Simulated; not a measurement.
Cu(nacnacMe)(PH3) (C7H16CuN2P). The state is a singlet with charge 0. Geometry r2SCAN-D4/def2-SVP, basis def2-TZVP.

```xyz
27

Cu   -0.225    1.203    0.688
N    -0.312   -0.594    1.362
C    -0.637   -0.889    2.743
C    -0.062   -1.608    0.532
C    -0.122   -3.026    1.057
C     0.265   -1.457   -0.837
C     0.391   -0.289   -1.624
C     0.748   -0.494   -3.080
N     0.213    0.951   -1.165
C     0.371    2.062   -2.083
H    -1.536   -1.526    2.851
H    -0.836    0.051    3.278
H     0.184   -1.405    3.279
H     0.584   -3.173    1.892
H    -1.125   -3.261    1.452
H     0.116   -3.755    0.273
H     0.443   -2.392   -1.371
H     0.885   -1.558   -3.313
H     1.677    0.039   -3.343
H    -0.039   -0.096   -3.743
H    -0.306    2.003   -2.958
H     1.401    2.147   -2.483
H     0.146    3.001   -1.558
P    -0.508    3.031    1.753
H    -1.271    3.133    2.960
H    -1.085    4.200    1.164
H     0.638    3.703    2.274
```

```json
{"run": "A", "HOMO (eV)": "-4.09", "LUMO (eV)": "-1.01"}
{"run": "B", "HOMO (eV)": "-4.93", "LUMO (eV)": "-0.10"}
{"run": "C", "HOMO (eV)": "-6.91", "LUMO (eV)": "1.40"}
{"run": "D", "HOMO (eV)": "-3.94", "LUMO (eV)": "-0.87"}
{"run": "E", "HOMO (eV)": "-4.21", "LUMO (eV)": "-0.85"}
{"run": "F", "HOMO (eV)": "-5.67", "LUMO (eV)": "0.82"}
```

Single mean-field runs in def2-TZVP are fitted with def2-universal-jkfit.

Q: The runs used BHLYP, BLYP, PBE, PBE0, r2SCAN, ωB97M-V. Estimate which is which.

A: A PBE (0 % exact exchange); B PBE0 (25 % exact exchange); C ωB97M-V (range-separated); D BLYP (0 % exact exchange); E r2SCAN (0 % exact exchange); F BHLYP (50 % exact exchange). Exact exchange lowers occupied and raises empty levels; among semilocal functionals meta-GGAs tend to open the gap a little, and such runs are hard to tell apart. The gap grows from 3.07 eV (BLYP) to 8.31 eV (ωB97M-V).

Cost: 6 timed runs behind this (inputs of 27 atoms) took 3 to 6.5 s of wall time each (median 3.2 s), on one NVIDIA H100 GPU, with 2 threads of AMD EPYC 7R13. For example: r2SCAN-D4/def2-TZVP single point, 3.8 s; wB97M-V/def2-TZVP single point, 6.5 s. Launch command: `dft run in.yaml --threads 2 --pin off --events-out ev --progress --plain --max-ram 22528MiB --backend cuda --devices 0, --max-vram 18GiB`. This isn't a like-for-like benchmark. The hosts and some GPUs were shared, and the program was a development build.
